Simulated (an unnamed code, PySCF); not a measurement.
This PySCF input computes a PBE0/def2-TZVPD energy:

```python
from pyscf import gto, scf, dft

mol = gto.M(
    atom='''
    O    -1.70661122    0.00559744   -0.04848578
    C    -0.62544763   -0.50963170    0.24798148
    C     0.73169644    0.18445807   -0.07625975
    O     1.85185944    0.12879404   -0.01743342
    H    -1.79947861    0.87590996   -0.50297673
    ''',
    basis='def2-tzvpd',
    charge=1,
    spin=0,
    verbose=4,
)

mf = dft.RKS(mol, xc='pbe0').density_fit(auxbasis='def2-universal-jkfit')
mf.grids.level = 3
mf.conv_tol = 1e-9
mf.max_cycle = 100
mf.max_memory = 1500
mf.kernel()
if not mf.converged:
    mf = mf.newton()
    mf.kernel(mf.make_rdm1())
mf.analyze()
```

Write an input for the same energy in the unnamed code and say what it gives.


Unnamed-code input:
```yaml
crystal:
  periodic: [false, false, false]
  atoms:
    - {symbol: O, position_ang: [-1.70661122, 0.00559744, -0.04848578]}
    - {symbol: C, position_ang: [-0.62544763, -0.50963170, 0.24798148]}
    - {symbol: C, position_ang: [0.73169644, 0.18445807, -0.07625975]}
    - {symbol: O, position_ang: [1.85185944, 0.12879404, -0.01743342]}
    - {symbol: H, position_ang: [-1.79947861, 0.87590996, -0.50297673]}
basis:
  gaussian:
    orbitals: def2-TZVPD
hamiltonian:
  xc: {name: PBE0}
total_charge: 1
output: {forces: true}
```
It gives -226.65029 Eh, and PySCF -226.65030 Eh, a difference of 0.01 mEh.

It need not be the lowest isomer of its formula.
